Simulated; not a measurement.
C4H6N2O8V, that is cis-[V(NH3)2(ox)2]- with one electron fewer. The state is a doublet with charge 0. Geometry PBE-D4/def2-SVP, that of the charge -1 triplet.

Cartesian coordinates in Å:
```
V 0.056 0.127 0.040
N -0.923 -0.658 -1.756
H -0.090 -0.962 -2.285
H -1.301 0.183 -2.215
H -1.642 -1.392 -1.770
N -0.168 -1.847 0.962
H 0.569 -1.865 1.681
H -0.162 -2.743 0.460
H -1.073 -1.708 1.439
O -0.538 1.825 -0.687
C -1.616 2.399 -0.169
O -2.053 3.498 -0.475
C -2.314 1.473 0.901
O -3.373 1.779 1.432
O -1.619 0.376 1.110
O 1.635 -0.343 -1.099
C 2.821 -0.308 -0.531
O 3.890 -0.592 -1.056
C 2.725 0.147 0.976
O 3.710 0.306 1.681
O 1.465 0.306 1.361
```

Single mean-field runs in def2-TZVP are fitted with def2-universal-jkfit.

(1) Estimate the α-spin orbital energies around the gap (eV) with HF/def2-TZVP, PBE-D4/def2-TZVP, r2SCAN-D4/def2-TZVP, PBE0-D4/def2-TZVP, CAM-B3LYP-D4/def2-TZVP.

## Answers

(1) 
| orbital | HF/def2-TZVP | PBE-D4/def2-TZVP | r2SCAN-D4/def2-TZVP | PBE0-D4/def2-TZVP | CAM-B3LYP-D4/def2-TZVP |
| --- | --- | --- | --- | --- | --- |
| HOMO−5 | -13.47 | -7.92 | -8.24 | -9.37 | -10.81 |
| HOMO−4 | -13.16 | -7.23 | -7.61 | -8.94 | -10.45 |
| HOMO−3 | -12.86 | -7.02 | -7.39 | -8.88 | -10.42 |
| HOMO−2 | -12.77 | -6.61 | -7.09 | -8.70 | -10.18 |
| HOMO−1 | -12.09 | -6.45 | -6.75 | -7.96 | -9.47 |
| HOMO | -12.06 | -6.00 | -6.59 | -7.96 | -9.45 |
| LUMO | -1.47 | -5.52 | -5.75 | -5.13 | -4.19 |
| LUMO+1 | -1.45 | -5.19 | -5.45 | -4.89 | -4.01 |
| LUMO+2 | 0.44 | -3.46 | -3.47 | -2.98 | -2.11 |
| LUMO+3 | 0.48 | -3.15 | -3.35 | -2.78 | -1.92 |
| LUMO+4 | 0.94 | -2.75 | -2.66 | -1.74 | -0.59 |
| LUMO+5 | 2.23 | -2.75 | -2.65 | -1.72 | -0.57 |
| β HOMO | -12.09 | -6.45 | -6.78 | -7.99 | -9.47 |
| β LUMO | -0.38 | -4.89 | -4.83 | -4.32 | -3.48 |

Run times: 5 timed runs behind this (inputs of 21 atoms) took 4.7 to 12 s of wall time each (median 8 s), on one NVIDIA H100 GPU, with 2 threads of AMD EPYC 7R13. Of these: PBE-D4/def2-TZVP single point, 4.7 s; PBE0-D4/def2-TZVP single point, 7 s; r2SCAN-D4/def2-TZVP single point, 8 s; CAM-B3LYP-D4/def2-TZVP single point, 12 s. The times give a sense of scale, and aren't a controlled comparison. The hosts and some GPUs were shared, so the times are rough. The program was a development build.
